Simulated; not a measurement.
Gd, 64 electrons, occupied as [Xe] 4f7 5d1 6s2. All-electron calculation, Dirac Kohn-Sham, LDA (Slater exchange, Perdew-Wang correlation), spin-unpolarised, spherical densities, point nucleus; open shells fill j = l - 1/2 first. Program: a radial shooting solver on a logarithmic mesh with Libxc functionals.

Radial electron density D(r) = 4 pi r^2 rho(r):

| r (bohr) | D(r) (e/bohr) |
|---|---|
| 0.003279 | 25.49 |
| 0.003848 | 31.44 |
| 0.004516 | 38.31 |
| 0.005299 | 46.00 |
| 0.006219 | 54.30 |
| 0.007239 | 62.41 |
| 0.008496 | 70.69 |
| 0.00997 | 78.01 |
| 0.0117 | 83.63 |
| 0.01373 | 86.86 |
| 0.01611 | 87.33 |
| 0.01891 | 85.24 |
| 0.02219 | 81.58 |
| 0.02604 | 78.16 |
| 0.03031 | 77.16 |
| 0.03557 | 80.28 |
| 0.04174 | 88.17 |
| 0.04899 | 99.03 |
| 0.05749 | 108.9 |
| 0.06746 | 113.0 |
| 0.07917 | 108.8 |
| 0.0929 | 98.29 |
| 0.109 | 88.11 |
| 0.1269 | 85.20 |
| 0.1489 | 90.83 |
| 0.1748 | 98.68 |
| 0.2051 | 97.88 |
| 0.2407 | 83.17 |
| 0.2825 | 61.16 |
| 0.3315 | 45.07 |
| 0.389 | 42.24 |
| 0.4565 | 47.40 |
| 0.5314 | 49.49 |
| 0.6236 | 43.29 |
| 0.7318 | 31.81 |
| 0.8588 | 21.48 |
| 1.008 | 15.33 |
| 1.183 | 12.19 |
| 1.388 | 9.785 |
| 1.629 | 7.130 |
| 1.911 | 4.578 |
| 2.225 | 2.785 |
| 2.611 | 1.700 |
| 3.064 | 1.181 |
| 3.596 | 0.8949 |
| 4.22 | 0.6499 |
| 4.952 | 0.4116 |
| 5.811 | 0.2161 |
| 6.819 | 0.09103 |
| 8.003 | 0.02989 |
| 9.316 | 0.008037 |
| 10.93 | 0.001500 |
| 12.83 | 0.0002012 |

D(r) has 4 maxima, at r = 0.0152, 0.0675, 0.188, 0.515 bohr, and minima at 0.0294, 0.124, 0.371 bohr, inside which lie 2.01, 11.19, 29.33 electrons.

The run behind this took 0.19 s on one thread (processor not recorded).
